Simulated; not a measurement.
Breaking the Zn1–H2 bond in GeH4Zn (SMILES [ZnH][GeH3]) (multiplicity 1 held, fragments rigid). Energies count from the point at 1.556 Å.
Geometry at that point (charge 0, multiplicity 1):
```json
[
 {"atom": "Zn", "x (Å)": "-0.7925", "y (Å)": "-0.1904", "z (Å)": "-0.9931"},
 {"atom": "H", "x (Å)": "-1.7524", "y (Å)": "-0.4211", "z (Å)": "-2.1959"},
 {"atom": "Ge", "x (Å)": "0.6980", "y (Å)": "0.1677", "z (Å)": "0.8747"},
 {"atom": "H", "x (Å)": "1.7617", "y (Å)": "-0.9450", "z (Å)": "1.0057"},
 {"atom": "H", "x (Å)": "1.4762", "y (Å)": "1.4979", "z (Å)": "0.7651"},
 {"atom": "H", "x (Å)": "-0.0473", "y (Å)": "0.2138", "z (Å)": "2.2271"}
]
```

Restricted levels (R-, RO-) in cc, def2 and unpolarised 6-31G sets keep to the state of the molecule at rest. Active spaces are followed from a long bond inwards. Curves can end on different states.

Frozen-core correlation. Filled d and f shells under p-block atoms count as core.

Run with an electronic-structure code (Gaussian basis) for Hartree–Fock, density functionals and correlated methods.

R-PBE/def2-TZVPP gives 95.25 kcal/mol for the energy at R = 4.980 Å.

Task: Where do these levels fall relative to PBE: R-r2SCAN/def2-TZVPP, R-wB97X-V/def2-TZVPP, R-MP2/def2-TZVPP, R-CCSD(T)/def2-TZVPP, SC-NEVPT2 on CASSCF(2,2)/def2-TZVPP, FIC-MRCISD+Q on CASSCF(2,2)/def2-TZVPP.

Result: R-r2SCAN/def2-TZVPP 9.31; R-wB97X-V/def2-TZVPP 36.44; R-MP2/def2-TZVPP 20.44; R-CCSD(T)/def2-TZVPP -33.98; SC-NEVPT2 on CASSCF(2,2)/def2-TZVPP -20.15; FIC-MRCISD+Q on CASSCF(2,2)/def2-TZVPP -16.94 kcal/mol. 3 of 6 lie above PBE; the widest gap is to R-wB97X-V/def2-TZVPP. Restricted coupled cluster breaks down on a bond stretched this far: the R-CCSD(T) value, well below both multireference levels, is a failure of the method and not the bond's true energy.

Doubts at one or more of the structures used: a restricted determinant that unrestricted orbitals would lower (R-PBE/def2-TZVPP, R-r2SCAN/def2-TZVPP, R-wB97X-V/def2-TZVPP, R-MP2/def2-TZVPP, R-CCSD(T)/def2-TZVPP); other coupled-cluster roots lie near (R-CCSD(T)/def2-TZVPP); T1 above 0.05 (R-CCSD(T)/def2-TZVPP).

The program is a quantum-chemistry and plane-wave code.
